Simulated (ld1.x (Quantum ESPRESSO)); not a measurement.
## Pseudopotential generation for Tl (Z = 81): PAW, BP86, fully relativistic.

ld1.x (Quantum ESPRESSO) 7.5 was run on this input:

```
&input
   title='Tl', zed=81., rel=2, dft='BP', iswitch=3,
   config='[Xe] 4f14 5d10 6s1 6p2', rel_dist='average',
   nld=5, rlderiv=2.55, eminld=-3.0, emaxld=5.0, deld=0.02
 /
 &inputp
   pseudotype=3, lpaw=.true., tm=.true., lloc=-1, rcloc=2.25,
   nlcc=.true.,
   which_augfun='PSQ', rmatch_augfun=1.40,
   file_pseudopw='Tl.UPF', file_wfcaegen='ae.wfc', file_wfcncgen='nc.wfc', file_beta='beta', file_chi='chi', file_wfcusgen='us.wfc'
 /
6
6S  1  0   1.00   0.00  1.75  2.25  0.0
6S  1  0   0.00   0.05  1.75  2.25  0.0
6P  2  1   2.00   0.00  1.80  2.35  0.0
6P  2  1   0.00   0.95  1.80  2.35  0.0
5D  3  2  10.00   0.00  1.35  1.85  0.0
5D  3  2   0.00  -0.75  1.35  1.85  0.0
 &test
   configts(1)='5d10 6s1 6p2'
 /
```

Command:

```bash
ld1.x < Tl.in > Tl.out
```

Output (shortened: banner, matrices, multipoles, cross overlaps and the repeated all-electron block are left out):

```
[... start of the log left out ...]
     Wfc 6S LC norm =  0.99991200 SC norm =  0.00008530 missing  0.00000271
     Speed at rcutus      0.634 a.u.,  v/c =  0.004629,  (v/c)^2 =  0.00002143

     Wfc 6P LC norm =  0.99995261 SC norm =  0.00004720 missing  0.00000020
     Speed at rcutus      0.627 a.u.,  v/c =  0.004573,  (v/c)^2 =  0.00002091

     Wfc 6P LC norm =  0.99996588 SC norm =  0.00002957 missing  0.00000454
     Speed at rcutus      0.558 a.u.,  v/c =  0.004071,  (v/c)^2 =  0.00001657

     Wfc 5D LC norm =  0.99970968 SC norm =  0.00029026 missing  0.00000006
     Speed at rcutus      0.658 a.u.,  v/c =  0.004802,  (v/c)^2 =  0.00002306

     Wfc 5D LC norm =  0.99973044 SC norm =  0.00026859 missing  0.00000098
     Speed at rcutus      0.731 a.u.,  v/c =  0.005334,  (v/c)^2 =  0.00002845
      Wfc-us  6S rcutus= 2.238  Estimated cut-off energy=     9.18 Ry
      Wfc-us  6S rcutus= 2.238  Estimated cut-off energy=    10.69 Ry
      Wfc-us  6P rcutus= 2.353  Estimated cut-off energy=    13.30 Ry
      Wfc-us  6P rcutus= 2.353  Estimated cut-off energy=    12.90 Ry
      Wfc-us  6P rcutus= 2.353  Estimated cut-off energy=    15.45 Ry
      Wfc-us  6P rcutus= 2.353  Estimated cut-off energy=    14.45 Ry
      Wfc-us  5D rcutus= 1.832  Estimated cut-off energy=    35.29 Ry
      Wfc-us  5D rcutus= 1.832  Estimated cut-off energy=    35.11 Ry
      Wfc-us  5D rcutus= 1.832  Estimated cut-off energy=    40.03 Ry
      Wfc-us  5D rcutus= 1.832  Estimated cut-off energy=    37.88 Ry

     Required augmentation: PSQ   radius:    1.400000

     Q pseudized with Bessel functions
     Expected ecutrho=     208.4993 due to l1=  2   l2=  2

 %%%%%%%%%%%%%%%%%%%%%%%%%%%%%%%%%%%%%%%%%%%%%%%%%%%%%%%%%%%%%%%%%%%%%%%%%%%%%%
     Error in routine new_paw_hamiltonian (1):
     negative rho
 %%%%%%%%%%%%%%%%%%%%%%%%%%%%%%%%%%%%%%%%%%%%%%%%%%%%%%%%%%%%%%%%%%%%%%%%%%%%%%

     stopping ...
```

The run stopped because the spherical valence density built from the smooth waves and the augmentation charge turned negative at some radius.

The run took about 0.61 s on one core of a shared server CPU.
